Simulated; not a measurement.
Two structures of CH$_{5}$ClGaN, closed shell, reached by relaxing down either side of one saddle point (PBE0-D4/def2-TZVP). Energies are electronic, without zero-point energy. Computed with an electronic-structure code (basis: def2-TZVPP and def2-QZVPP); correlated methods freeze the cores. Filled d shells of the heavier atoms are correlated. The def2 sets are not built for correlating such inner shells, so the correlated values are less sure here. Extrapolation: Hartree–Fock as exp(−7.88 √X), correlation as X^−2.97. First:

```
9
angstrom
Ga 0.0409 0.2914 0.4687
N 1.8156 -0.0326 0.4394
C -1.3066 -0.2907 -0.8090
H -0.8666 -0.8822 -1.6125
Cl -0.5445 1.4796 2.1741
H 2.2865 -0.5664 -0.2700
H 2.4419 0.3110 1.1470
H -1.8048 0.5797 -1.2394
H -2.0623 -0.8899 -0.2983
```

Second:

```tsv
atom	x (Å)	y (Å)	z (Å)
Ga1	-0.5480	0.5255	0.4681
N2	1.3951	-0.1619	0.0287
C3	-1.7561	-0.2801	-0.6042
H4	1.3631	-0.7578	-0.7923
Cl5	-0.0490	1.3994	2.3753
H6	2.0468	0.5963	-0.1419
H7	1.7530	-0.7040	0.8087
H8	-1.4043	-0.6258	-1.5730
H9	-2.8004	0.0082	-0.5692
```

Problem. Which bonds change from the first to the second?

Solution. CH₅ClGaN ([CH3][Ga]([NH2])[Cl]) → CH₂ClGa ([CH2][Ga][Cl]) + NH₃ (still joined by a long Ga–N bond); bonds formed: N2–H4; bonds broken: C3–H4; bonds weakened to dative contacts: Ga1–N2.

Problem. Give the saddle point's structure and its height above each. (An estimate is asked for; the value comes from the calculation.)

Solution. Computed: 71.09 kcal/mol above the first and 22.80 kcal/mol above the second (CCSD(T) at an estimated basis limit (MP2 extrapolated from triple and quadruple zeta, plus CCSD(T) − MP2 in triple zeta)).
| atom | x (Å) | y (Å) | z (Å) |
| --- | --- | --- | --- |
| Ga1 | -0.4320 | 0.7049 | 0.6737 |
| N2 | 1.2717 | -0.1807 | 0.0170 |
| C3 | -1.2235 | -0.3711 | -0.6713 |
| H4 | 0.2725 | -0.7248 | -0.5338 |
| Cl5 | -0.2311 | 1.6782 | 2.5651 |
| H6 | 1.9791 | 0.3031 | -0.5233 |
| H7 | 1.7362 | -0.8185 | 0.6530 |
| H8 | -1.1309 | 0.1450 | -1.6360 |
| H9 | -2.2419 | -0.7362 | -0.5445 |

The T1 diagnostic stays at or below 0.014. The restricted Hartree–Fock reference is unstable towards an unrestricted one at one or more of these structures.

Labels in which every atom is bracketed show which atoms are joined, not bond orders.

For scale, one of the runs: CCSD(T)/def2-TZVPP, 222 basis functions, launched by `dft run in.yaml --threads 4 --pin off --events-out ev --progress --plain --max-ram 9574MiB`. The run took 3 min on 4 CPU threads of an Arm Neoverse N1 (shared host), with 3.5 GiB of host memory at its peak.
